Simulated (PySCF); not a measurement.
Cartesian coordinates in Å; atom numbers follow the order of the lines, from 1:
```xyz
20

Mo   -0.004   -0.001   -1.391
C    -0.008    0.001    0.825
N    -0.679   -0.815    1.671
C    -0.443   -0.523    2.998
C     0.418    0.527    2.999
N     0.660    0.817    1.673
H    -1.284   -1.553    1.334
H    -0.894   -1.074    3.817
H     0.867    1.079    3.820
H     1.264    1.556    1.337
C     0.000   -0.005   -3.405
O     0.002   -0.009   -4.554
C     2.036    0.009   -1.374
O     3.183    0.022   -1.365
C    -2.043   -0.004   -1.383
O    -3.190   -0.009   -1.378
C    -0.015    2.037   -1.387
O    -0.018    3.185   -1.383
C     0.005   -2.039   -1.381
O     0.004   -3.186   -1.374
```

[PySCF: NMR shieldings at PBE0/pcSseg-1 (def2-TZVP on Mo)/GIAO; geometry from PBE0-D3(BJ)/def2-SVP; scalar relativity only through the core potential; one computed conformer; equivalent nuclei averaged; no solvent model]

Shifts are taken against calculated references (same method and geometry level): TMS for $^{13}$C, $^{1}$H; $^{15}$N against NH3; $^{17}$O vs H2O.

```csv
atoms,nucleus,count,δ (ppm)
O12,$^{17}$O,1,428.3
H8/H9,$^{1}$H,2,6.96
C11,$^{13}$C,1,?
N3/N6,$^{15}$N,2,210.1
H7/H10,$^{1}$H,2,?
O14/O16/O18/O20,$^{17}$O,4,418.2
C4/C5,$^{13}$C,2,?
C13/C15/C17/C19,$^{13}$C,4,219.5
C2,$^{13}$C,1,198.3
```

Complete the table.

## Answers


- C11: 222.9 ppm, carbon bonded to Mo, O
- C4/C5: 121.7 ppm, carbon bonded to C, N, H
- H7/H10: 8.42 ppm, hydrogen on a nitrogen bonded to 2 C

Mo is described by an effective core potential, so it has no shielding of its own here; spin–orbit effects on the atoms bonded to it, which can be large, are absent, and the values of these neighbours are rough. Exchangeable OH/NH protons stand at their gas-phase positions; hydrogen bonding in a real sample shifts them, mostly to higher δ. Shifts are as computed, not scaled to solution data. Of 1328 compounds with measured shifts, 309 miss one by over three times the rms of a fit or turn the order of signals round; such compounds aren't used in these exercises. Signals without a measured value on file couldn't be tested in this way. Unscaled 17O shifts of doubly bonded oxygen tend to come out too high, by tens of ppm or more. Experimental scales use liquid or dissolved standards, which lie at an offset from isolated NH3 (liquid NH3: subtract about 20 ppm) and H2O (liquid H2O: subtract about 36 ppm). Unscaled 15N shifts of sp2 nitrogen often come out too high even then, by a few to some tens of ppm.

Run time: the PBE0/pcSseg-1 Mo:def2-TZVP NMR shielding run behind this (20 atoms in its input) took 2.2 min (wall time) on 2 threads of Intel Xeon Platinum 8259CL, with a peak memory of 2.5 GiB. The host was shared with other jobs.
